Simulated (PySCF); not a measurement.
Si(F)(Cl)2(OMe) (CH3Cl2FOSi), SMILES CO[Si](F)(Cl)Cl. Atoms are numbered in the order given.

```xyz
9

C     -2.3114    -0.1282    -1.2266
O     -0.9710     0.3327    -1.1516
Si     0.1800    -0.1495    -0.1091
F      0.6602    -1.6527    -0.4364
Cl     1.7778     1.0953    -0.2969
Cl    -0.5316    -0.1658     1.8141
H     -2.7985    -0.1006    -0.2375
H     -2.3525    -1.1588    -1.6167
H     -2.8602     0.5326    -1.9122
```

Geometry optimised at B3LYP-D3(BJ)/def2-SVP. One conformer was computed; it need not be the lowest.

Vertical ionisation energy (IE) and electron affinity (EA) in eV. Rows of orbital energies are one-electron estimates. Where ΔSCF, EOM or ADC give a negative EA the extra electron is unbound and the value depends on the basis.

```json
[
 {"level": "−ε(HOMO), −ε(LUMO), HF/def2-TZVP (PySCF)", "IE": "12.92", "EA": "-3.81"},
 {"level": "−ε(HOMO), −ε(LUMO), PBE/def2-TZVP (PySCF)", "IE": "(withheld)", "EA": "(withheld)"}
]
```

Task: Some entries are withheld; supply them. (The exact figures need the calculation; the answer reports its results.)

Result: 
- −ε(HOMO), −ε(LUMO), PBE/def2-TZVP (PySCF), IE: 7.58
- −ε(HOMO), −ε(LUMO), PBE/def2-TZVP (PySCF), EA: 0.90
